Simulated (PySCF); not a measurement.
C6H15B, charge +2, singlet, at a GFN2-xTB geometry of the parent state (a state made from the parent by changing its charge); DF-HF/pcseg-1 run with PySCF.

Here is a job for PySCF.
```python
from pyscf import gto, scf

mol = gto.M(
    atom='''
B     0.109600    0.054480    0.167649
C     1.349719    0.267344   -0.788501
C     1.182057   -0.089744   -2.266393
H     2.214754   -0.275341   -0.394563
H     1.632943    1.324184   -0.719343
H     0.379117    0.489177   -2.715729
H     0.945406   -1.145521   -2.378715
H     2.096808    0.112688   -2.821453
C    -1.355042   -0.205695   -0.378955
C    -2.043023    1.139150   -0.670997
H    -1.971869   -0.741091    0.346417
H    -1.363312   -0.791903   -1.299432
H    -1.490296    1.698357   -1.422224
H    -2.094965    1.744766    0.231117
H    -3.055621    0.980659   -1.036904
C     0.341278    0.140640    1.736088
C     0.495445   -1.272201    2.323579
H    -0.502159    0.617165    2.241404
H     1.235332    0.711156    1.997752
H     1.352923   -1.776097    1.883051
H    -0.390019   -1.870002    2.120280
H     0.640357   -1.227561    3.401171
''',
    basis='pcseg-1',
    charge=2,
    spin=0,
    verbose=4,
)

mf = scf.RHF(mol)
mf = mf.density_fit(auxbasis='def2-universal-jkfit')
mf.kernel()
```

What the program printed (banner, timings and long lists left out):

```
PySCF version 2.14.0

[INPUT] verbose = 4
[INPUT] num. atoms = 22
[INPUT] num. electrons = 54
[INPUT] charge = 2
[INPUT] spin (= nelec alpha-beta = 2S) = 0
[INPUT] symmetry False subgroup None
[INPUT] Mole.unit = angstrom
[INPUT] Symbol           X                Y                Z      unit          X                Y                Z       unit  Magmom
[...]
nuclear repulsion = 298.472622606498
number of shells = 51
number of NR pGTOs = 280
number of NR cGTOs = 173
basis = pcseg-1
ecp = {}

******** <class 'pyscf.df.df_jk.DFRHF'> ********
method = DFRHF
initial guess = minao
damping factor = 0
level_shift factor = 0
DIIS = <class 'pyscf.scf.diis.CDIIS'>
diis_start_cycle = 1
diis_space = 8
diis_damp = 0
SCF conv_tol = 1e-09
SCF conv_tol_grad = None
SCF max_cycles = 50
direct_scf = False
Set gradient conv threshold to 3.16228e-05
Initial guess from minao.
******** <class 'pyscf.df.df.DF'> ********
auxbasis = def2-universal-jkfit
init E= -261.619679986023
[...]
cycle= 1 E= -259.351050074849  delta_E= 2.27  |g|= 0.791  |ddm|= 3.96
[...]
cycle= 2 E= -259.509854981058  delta_E= -0.159  |g|= 0.48  |ddm|= 1.37
[...]
cycle= 3 E= -259.574395612992  delta_E= -0.0645  |g|= 0.125  |ddm|= 0.492
[...]
cycle= 4 E= -259.579429073888  delta_E= -0.00503  |g|= 0.0435  |ddm|= 0.171
[...]
cycle= 5 E= -259.580378290504  delta_E= -0.000949  |g|= 0.0157  |ddm|= 0.0631
[...]
cycle= 6 E= -259.580663507289  delta_E= -0.000285  |g|= 0.00871  |ddm|= 0.0355
[...]
cycle= 7 E= -259.580789167067  delta_E= -0.000126  |g|= 0.00378  |ddm|= 0.0287
[...]
cycle= 8 E= -259.580832761473  delta_E= -4.36e-05  |g|= 0.00224  |ddm|= 0.0177
[...]
cycle= 9 E= -259.580855094222  delta_E= -2.23e-05  |g|= 0.00175  |ddm|= 0.0134
[...]
cycle= 10 E= -259.580869341891  delta_E= -1.42e-05  |g|= 0.00146  |ddm|= 0.0106
[...]
cycle= 11 E= -259.580883854652  delta_E= -1.45e-05  |g|= 0.00147  |ddm|= 0.012
[...]
cycle= 12 E= -259.580891398027  delta_E= -7.54e-06  |g|= 0.00138  |ddm|= 0.00651
[...]
cycle= 13 E= -259.580921144764  delta_E= -2.97e-05  |g|= 0.00128  |ddm|= 0.0283
[...]
cycle= 14 E= -259.580961830662  delta_E= -4.07e-05  |g|= 0.000938  |ddm|= 0.0523
[...]
cycle= 15 E= -259.580974836282  delta_E= -1.3e-05  |g|= 0.000646  |ddm|= 0.0255
[...]
cycle= 16 E= -259.580984521513  delta_E= -9.69e-06  |g|= 0.000443  |ddm|= 0.0339
[...]
cycle= 17 E= -259.580985767981  delta_E= -1.25e-06  |g|= 0.000283  |ddm|= 0.00868
[...]
cycle= 18 E= -259.580986230181  delta_E= -4.62e-07  |g|= 0.000102  |ddm|= 0.00773
[...]
cycle= 19 E= -259.58098629065  delta_E= -6.05e-08  |g|= 5.65e-05  |ddm|= 0.00264
[...]
cycle= 20 E= -259.580986295167  delta_E= -4.52e-09  |g|= 4.22e-05  |ddm|= 0.000964
[...]
cycle= 21 E= -259.580986300557  delta_E= -5.39e-09  |g|= 3.11e-05  |ddm|= 0.00177
[...]
cycle= 22 E= -259.580986302611  delta_E= -2.05e-09  |g|= 1.41e-05  |ddm|= 0.000367
[...]
cycle= 23 E= -259.580986303262  delta_E= -6.51e-10  |g|= 4.69e-06  |ddm|= 0.000203
[...]
Extra cycle  E= -259.580986303287  delta_E= -2.51e-11  |g|= 2.87e-06  |ddm|= 9.78e-06
converged SCF energy = -259.580986303287
```
